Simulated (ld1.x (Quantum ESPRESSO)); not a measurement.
PBE RRKJ dataset for Cs (Z = 55), scalar-relativistic all-electron reference.

Input for ld1.x (Quantum ESPRESSO) 7.5:

```
&input
   title='Cs', zed=55., rel=1, dft='PBE', iswitch=3,
   config='[Xe] 5d0 6s1 6p0',
   nld=3, rlderiv=4.55, eminld=-4.0, emaxld=5.0, deld=0.02
 /
 &inputp
   pseudotype=2, tm=.false., lloc=2,
   nlcc=.false.,
   file_pseudopw='Cs.UPF', file_wfcaegen='ae.wfc', file_wfcncgen='nc.wfc', file_beta='beta', file_chi='chi'
 /
3
5S  1  0   2.00   0.00  2.65  2.65  0.0
5P  2  1   6.00   0.00  3.50  3.50  0.0
5D  3  2   0.00   0.00  4.20  4.20  0.0
 &test
   configts(1)='5s2 5p6 5d0 6s1 6p0'
 /
```

Command:

```bash
ld1.x < Cs.in > Cs.out
```

The program printed (shortened: banner, matrices, multipoles, cross overlaps and the repeated all-electron block are left out):

```
[... start of the log left out ...]
     s(5P/5P) =  1.000000  <r> =   2.0872  <r2> =    4.9775  r(max) =   1.7863
     s(4D/4D) =  1.000000  <r> =   0.8366  <r2> =    0.8151  r(max) =   0.7172
     s(5D/5D) =  1.000000  <r> =   6.2222  <r2> =   50.4685  r(max) =   3.5084
     s(6S/6S) =  1.000000  <r> =   5.6889  <r2> =   36.9488  r(max) =   4.7954
     s(6P/6P) =  1.000000  <r> =   8.0986  <r2> =   75.1784  r(max) =   6.7205

     ------------------------ End of All-electron run ------------------------

     --------------------- Generating NC pseudopotential ---------------------

      Generating local pot.: lloc=2, matching radius rcloc =   4.2000

      Wfc   5S  rcut= 2.632  Estimated cut-off energy=       19.32 Ry
      This function has    0 nodes for 0 < r <    2.632

      Wfc   5P  rcut= 3.465  Estimated cut-off energy=       15.39 Ry
      This function has    0 nodes for 0 < r <    3.465

       Warning: n=2, l=0 expected 1 nodes, found 2
       Setting wfc to zero for this iteration
       (This warning will only be printed once per wavefunction)

     ------------------- End of pseudopotential generation -------------------

     Computing logarithmic derivative in   4.53324
     Message from routine compute phi:
     negative determinant

      ld=  -0.112124 f2ae  0.038933 faenor  0.559454

 %%%%%%%%%%%%%%%%%%%%%%%%%%%%%%%%%%%%%%%%%%%%%%%%%%%%%%%%%%%%%%%%%%%%%%%%%%%%%%
     Error in routine run_pseudo (1):
     Errors in PS-KS equation
 %%%%%%%%%%%%%%%%%%%%%%%%%%%%%%%%%%%%%%%%%%%%%%%%%%%%%%%%%%%%%%%%%%%%%%%%%%%%%%

     stopping ...
```

The run stopped because the pseudo-atom solver did not find the valence states with the expected number of nodes, which is the usual sign of a ghost state.

The run took about 0.4 s on one core of a shared server CPU.
